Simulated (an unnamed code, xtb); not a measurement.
One start, two levels: CH6Cl2Si2 (intended: SMILES ClC[SiH2][SiH2]Cl), force-field geometry of the drawing.

```xyz
11

Cl    -0.0729     0.4608     2.5001
C     -0.4171    -0.8723     1.3746
Si     0.5866    -0.6621    -0.1870
Si    -0.1330     1.1138    -1.3378
Cl     0.2622     2.8656    -0.2615
H     -0.1470    -1.8347     1.8557
H     -1.4974    -0.8771     1.1224
H      0.4253    -1.8614    -1.0219
H      2.0072    -0.4936     0.1526
H     -1.5801     0.9913    -1.5671
H      0.5662     1.1699    -2.6300
```
Charge 0, spin multiplicity 1.

With GFN2-xTB in xtb 6.7.1 the first stationary point (minimum) lies 28.53 kJ/mol below the start; the intended bonds are there; point group C1.

Problem. What does PBE0/def2-TZVP, restricted in the unnamed code give from the same start?

Solution. The same connectivity: the first stationary point (minimum) lies 15.15 kJ/mol below the start; the intended bonds are there; point group C1.
Bond lengths (Å): Cl1–C2 1.785, C2–Si3 1.889, C2–H6 1.091, C2–H7 1.090, Si3–Si4 2.348, Si3–H8 1.493, Si3–H9 1.485, Si4–Cl5 2.060, Si4–H10 1.486, Si4–H11 1.485; angles (°): Cl1–C2–Si3 110.1, Cl1–C2–H6 107.6, Cl1–C2–H7 107.5, Si3–C2–H6 111.6, Si3–C2–H7 111.6, H6–C2–H7 108.3, C2–Si3–Si4 111.5, C2–Si3–H8 107.8, C2–Si3–H9 109.6, Si4–Si3–H8 108.6, Si4–Si3–H9 110.3, H8–Si3–H9 109.0, Si3–Si4–Cl5 111.3, Si3–Si4–H10 111.0 (the first ones only). PBE0: Another start of this set ends 4.41 kJ/mol lower at this level (same bonds; that end against this one: another conformation, C–Si–Si–Cl torsions 53° against 86°; C1). Bonds are judged by distance (1.2 times the sum of covalent radii, 1.32 for bridging hydrogen, 1.5 where pieces are held stiffly; atoms across a flat four-ring of two O, N, S or halogen bridges, and doubly bridged s-block atoms, are not joined).
